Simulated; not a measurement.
Reactions of `N#[C][SnH]([F])[F]`.

Program: an electronic-structure code. Geometries: PBE0-D4/def2-TZVP. ΔE: electronic, gas phase. CBS: MP2 limit from def2 TZ/QZ plus the TZ coupled-cluster correction, frozen cores. This one scheme is used for every species. def2 core potentials past Kr. For Ga, Sn outer-core shells are correlated without core-valence functions, which leaves a few kJ/mol of doubt a bond. Scalar relativity is left out up to krypton. Each species was taken in one conformer, which may not be the lowest.

(1) Order these by ΔE at CCSD(T)/CBS, lowest first. (Estimate.)
A. `N#[C][SnH]([F])[F]` + H–F → `[F][SnH]([F])[F]` + `C#N`
B. `N#[C][SnH]([F])[F]` + `C[SiH](F)S` → `[F][SnH]([F])[F]` + `C[SiH](S)C#N`
C. `N#[C][SnH]([F])[F]` + `[OH][AlH2]` → `N#[C][AlH][OH]` + `[F][SnH2][F]`
D. `N#[C][SnH]([F])[F]` + `[Cl][GaH][Cl]` → `[F][SnH2][F]` + `N#[C][Ga]([Cl])[Cl]`
E. `N#[C][SnH]([F])[F]` + `B[C](=C)[AlH2]` → `N#[C][SnH2][F]` + `B[C](=C)[AlH][F]`
F. `N#[C][SnH]([F])[F]` + `[SiH3]O[Si](Cl)(Cl)Cl` → `[F][SnH]([F])[O][SiH3]` + `N#C[Si](Cl)(Cl)Cl`

Largest T1 diagnostic: 0.015, for `N#[C][SnH]([F])[F]`.

Answers

(1) E (-147.8 kJ/mol), C (-65.6 kJ/mol), A (-41.6 kJ/mol), D (-17.2 kJ/mol), B (+56.9 kJ/mol), F (+66.4 kJ/mol).

Wall-clock times of runs on species here: PBE0-D4/def2-TZVP vibrational analysis (15 runs), 1.2 s to 2.8 min each. They ran on 2 to 4 threads of various AMD EPYC, Arm Neoverse and Intel Xeon processors (where recorded). Some shared hosts; development build.
